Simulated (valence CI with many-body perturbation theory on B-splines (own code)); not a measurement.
**Og87+: what the settings do**

Computed by valence CI with perturbative core correlation (CI+MBPT): three valence electrons over a frozen Dirac-Fock core [Ar] 3d10, a basis of 6 s, 6 p, 5 d, 3 f, 1 g functions for each j, with the one-electron correlation potential Σ1, the two-electron term Σ2, the three-electron term Σ3, Breit, model QED; selected CI, second order for the rest (own B-spline code, finite nucleus).

No measured spectrum was set against this ion. As an estimate, large intervals hold to a few tenths of a per cent, small ones and those within an open d or f shell to about a per cent. The start configuration was taken from a lighter ion of the sequence.

The reference run has the lowest level (4s^2 4p1/2) J=1/2 and an ionisation energy of 9137.23 eV. Its largest variational space holds 2729 state functions.

Levels are named by their leading jj configuration (3d3/2^4 stands for four electrons in 3d with j = 3/2), which in mixed levels can hold well under half, so a name can repeat and another be missing. Letters in brackets count levels of one name in rising energy.

| Level | Reference (cm⁻¹) | Shift (cm⁻¹) |
| --- | --- | --- |
| (4s 4p1/2^2) J=1/2 | 1794080 | +328 |
| (4s^2 4p3/2) J=3/2 | 10731400 | -684 |
| (4s 4p1/2 4p3/2) J=3/2 [a] | 12291200 | -392 |
| (4s 4p1/2 4p3/2) J=5/2 | 12432500 | -540 |
| (4s 4p1/2 4p3/2) J=3/2 [b] | 12596900 | -494 |
| (4s 4p1/2 4p3/2) J=1/2 | 12622100 | -482 |
| (4s^2 4d3/2) J=3/2 | 13419000 | -338 |
| (4p1/2^2 4p3/2) J=3/2 | 14389900 | -117 |
| (4s 4p1/2 4d3/2) J=3/2 [a] | 14843100 | +29 |
| (4s 4p1/2 4d3/2) J=5/2 | 14986300 | -103 |
| (4s 4p1/2 4d3/2) J=1/2 | 15186400 | -24 |
| (4s^2 4d5/2) J=5/2 | 15196600 | -549 |

The ionisation energy moves by -0.25 eV.

**Question.** Which of these changes was made?
A. orbitals per symmetry with explicit Σ2 and valence Breit (the others get mean screening factors) 5 → 1; scale of Σ1 1 → 0.9
B. correlating orbitals by l 3 3 3 2 1 → 4 4 3 0 0; scale of Σ1 1 → 0; scale of Σ2 1 → 0; three-electron term on → off
C. Breit term on → off; QED terms on → off
D. logarithmic knot step 0.27 → 0.8

**Answer.** A. orbitals per symmetry with explicit Σ2 and valence Breit (the others get mean screening factors) 5 → 1; scale of Σ1 1 → 0.9.

Time and hardware: 5 timed runs behind this needed 23 to 33 s of wall time each (median 29 s), on one thread of Arm Neoverse N1. The hosts were shared with other jobs, which can slow a run.
